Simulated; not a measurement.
Values are calculated unless marked as measured or tabulated.
Species: Cm49+. Configuration: [Kr] 4d10 4f1.

Code: a radial shooting solver on a logarithmic mesh with Libxc functionals. Model: Dirac Kohn-Sham, LB94 model potential, spin-unpolarised, spherical densities, finite nucleus; open shells fill j = l - 1/2 first; Fermi nuclear charge, rms radius 5.8153 fm.

Energy parts (eV):
kinetic: 1025730.35
electron-nucleus: -2000797.87
Hartree: 177622.13
(The LB94 potential has no energy functional, so no total or exchange-correlation energy is given.)

Orbitals (lengths in bohr, moments of r in powers of bohr; <r^-3> diverges for s and p1/2):
orbital  occ.  eigenvalue (eV)  <r^-3>
1s1/2       2        -131096.6       -
2s1/2       2        -26814.90       -
2p1/2       2        -26024.84       -
2p3/2       4        -21251.58   41520
3s1/2       2        -8592.022       -
3p1/2       2        -8225.840       -
3p3/2       4        -7098.384   10690
3d3/2       4        -6517.161    1905
3d5/2       6        -6293.497    1430
4s1/2       2        -3737.707       -
4p1/2       2        -3571.770       -
4p3/2       4        -3223.008    3406
4d3/2       4        -2962.064   605.5
4d5/2       6        -2893.723   444.8
4f5/2       1        -2581.706   123.4
4f7/2       0        -2560.444   115.5
5s1/2       0        -2085.552       -
5p1/2       0        -2006.702       -
5p3/2       0        -1861.529    1463

The highest occupied level is 4f5/2 at -2581.7 eV. The electron density at the nucleus is 8.67e+06 e/bohr^3. The density falls to 0.001 e/bohr^3 at r = 0.87 bohr. Summed over all electrons, <r^2> = 2.322 bohr^2, which gives a Langevin (diamagnetic) susceptibility term of -1.84 x 10^-6 cm^3/mol. For comparison, the ionisation energy in NIST's Atomic Spectra Database is 2580 eV (theoretical). In exact Kohn-Sham theory the highest level is minus the ionisation energy, but local and semilocal functionals leave it too shallow, through self-interaction and a potential that decays too fast; potentials with the right tail come closer.

Beside tabulated values, note that spin-unpolarised runs miss the spin-polarisation part of the exchange energy of open shells.

The calculation behind this needed 0.16 s of wall time on one thread (processor not recorded).
